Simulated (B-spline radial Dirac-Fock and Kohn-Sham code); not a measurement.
**Photoelectron lines of Rf⁴⁺ at 161 eV**

System: Rf⁴⁺, configuration [Rn] 5f14 (predicted ground configuration).

These are calculated numbers from a B-spline atomic structure program; the model is independent-particle photoionisation in a Dirac-Hartree-Slater potential with a Latter tail, all multipoles, thresholds from Dirac-Fock ΔSCF. The asymmetry parameter β is from the dipole term alone. Kinetic energies are from the vacuum level.

The last column is dσ/dΩ = σ/(4π) · [1 + β P₂(cos θ)] at θ = 0° from the polarisation vector of linearly polarised light.

```tsv
subshell	electrons	binding (eV)	kinetic (eV)	σ (kb)	β	dσ/dΩ (kb/sr)
O6 (5f5/2)	6	64.12	96.88	3950	0.60	503
O7 (5f7/2)	8	61.22	99.78	4540	0.68	606
P1 (6s)	2	127.0	34.00	80.4	-0.75	1.59
P2 (6p1/2)	2	95.22	65.78	223	1.61	46.3
P3 (6p3/2)	4	72.73	88.27	154	-0.26	9.13
```

Branching ratios of the spin-orbit partners (statistical value in brackets): 5f 1.15 (1.33), 6p 0.69 (2.00).

At such low photon energies correlation between channels can change these cross sections by tens of per cent.
